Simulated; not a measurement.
Species: the europium ion Eu29+. Configuration: [Ar] 3d10 4p4 4d2 (not the ground configuration).

Method: Dirac Kohn-Sham, PW91, spin-unpolarised, spherical densities, finite nucleus; open shells fill j = l - 1/2 first; Fermi nuclear charge, rms radius 5.1115 fm; computed with a radial shooting solver on a logarithmic mesh with Libxc functionals.

Energy parts (eV):
total: -283229.20
kinetic: 308795.62
electron-nucleus: -658031.14
Hartree: 71604.11
exchange-correlation: -5597.80

Orbitals (lengths in bohr, moments of r in powers of bohr; r(90%) holds 90 % of the orbital's charge):
| orbital | occ. | eigenvalue (eV) | r(90%) | <r> | <r^4> |
|---|---|---|---|---|---|
| 1s1/2 | 2 | -49366.51 | 0.0403 | 0.02232 | 1.225e-06 |
| 2s1/2 | 2 | -8963.850 | 0.147 | 0.09449 | 0.0001943 |
| 2p1/2 | 2 | -8561.668 | 0.130 | 0.07896 | 0.0001204 |
| 2p3/2 | 4 | -7911.852 | 0.139 | 0.08567 | 0.0001565 |
| 3s1/2 | 2 | -2733.878 | 0.361 | 0.2464 | 0.007235 |
| 3p1/2 | 2 | -2561.434 | 0.353 | 0.2357 | 0.006536 |
| 3p3/2 | 4 | -2425.403 | 0.370 | 0.2480 | 0.007888 |
| 3d3/2 | 4 | -2130.186 | 0.341 | 0.2193 | 0.005582 |
| 3d5/2 | 6 | -2100.236 | 0.346 | 0.2231 | 0.005913 |
| 4s1/2 | 0 | -1215.885 | 0.721 | 0.5097 | 0.1184 |
| 4p1/2 | 2 | -1145.250 | 0.729 | 0.5102 | 0.1224 |
| 4p3/2 | 2 | -1104.871 | 0.754 | 0.5287 | 0.1404 |
| 4d3/2 | 2 | -988.6723 | 0.762 | 0.5236 | 0.1434 |
| 4d5/2 | 0 | -980.0470 | 0.769 | 0.5289 | 0.1488 |
| 4f5/2 | 0 | -847.6632 | 0.743 | 0.5013 | 0.1253 |
| 4f7/2 | 0 | -845.5815 | 0.745 | 0.5034 | 0.1269 |
| 5p1/2 | 0 | -653.1729 | 1.24 | 0.8938 | 1.079 |
| 5p3/2 | 0 | -636.0278 | 1.28 | 0.9176 | 1.195 |
| 5d3/2 | 0 | -582.6327 | 1.31 | 0.9334 | 1.327 |
| 5d5/2 | 0 | -578.8385 | 1.32 | 0.9399 | 1.363 |

The highest occupied level is 4d3/2 at -988.67 eV. The configuration is held as typed, so some empty levels lie below it. Summed over all electrons, <r^2> = 3.048 bohr^2, which gives a Langevin (diamagnetic) susceptibility term of -2.41 x 10^-6 cm^3/mol. The electron density at the nucleus is 5.76e+05 e/bohr^3.

The run behind this took 0.12 s of wall time on one thread (processor not recorded).
